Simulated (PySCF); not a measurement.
Structure problem from calculated spectra and properties.

Formula: C5H10Cl2.

* 13C NMR: chemical shifts (computed TMS as zero) by class: 52.1 (2 C), 37.5 (2 C), 28.4 (1 C) ppm [GIAO PBE0/pcSseg-2]
* NMR, other nuclei: isotropic shieldings of nuclei other than C and H, by class: 863 (2 Cl) ppm [GIAO PBE0/pcSseg-2]
* 1H NMR: chemical shifts (computed TMS as zero) by class: 3.62 (4 H), 1.77 (2 H), 1.61 (4 H) ppm [GIAO PBE0/pcSseg-2]
* Rotational structure: rotational constants A, B, C: 3.991, 0.543, 0.529 GHz [PBE0-D3(BJ)/def2-TZVP]
* Dipole: 2.23 D [PBE0/pcSseg-2]

Electronic properties: PySCF, gas phase, density fitting. Levels stand in brackets. Geometry: PBE0-D3(BJ)/def2-TZVP, one conformer, isolated molecule. NMR values are class means; diastereotopic atoms form classes of their own.

**Question.** Propose a structure and show how it fits.

**Answer.** Numbering: `[Cl:1][CH2:2][CH2:3][CH2:4][CH2:5][CH2:6][Cl:7]`. Its formula, C5H10Cl2, gives 0 degrees of unsaturation, so no ring and no π bond. 5 carbons fall into 3 classes; from least to most shielded: sp3 C–Cl carbon [C2/C6] (52.1 ppm, 2 C), chain CH2 carbon [C3/C5] (37.5 ppm, 2 C), chain CH2 carbon [C4] (28.4 ppm). Hydrogen classes from least to most shielded: 4 H on 2 sp3 C–Cl carbons, C2/C6 (3.62 ppm), 2 H on a chain CH2 carbon, C4 (1.77 ppm), 4 H on 2 chain CH2 carbons, C3/C5 (1.61 ppm). The other shieldings belong to: 863 ppm, alkyl chlorine [Cl1/Cl7]. The optimised geometry has point group C2 and is an asymmetric top. Structure: `C(CCCl)CCCl` (1,5-dichloropentane). The assignments are read from this structure; whether some other isomer fits the data as well wasn't checked.

Shape of the structure used: `[Cl:1][CH2:2][CH2:3][CH2:4][CH2:5][CH2:6][Cl:7]`: Cl1–C2–C3–C4 -66°, C2–C3–C4–C5 180°, C3–C4–C5–C6 180°, C4–C5–C6–Cl7 -66°.

Wall times with 17 atoms in the input: PBE0/pcSseg-2 NMR shielding, 3.1 min; PBE0-D3(BJ)/def2-TZVP geometry optimisation, 8.9 min. They ran on 2 threads of Intel Xeon at 2.5 GHz. Each time covers all that its run computed. The hosts were shared with other jobs, which can slow a run.
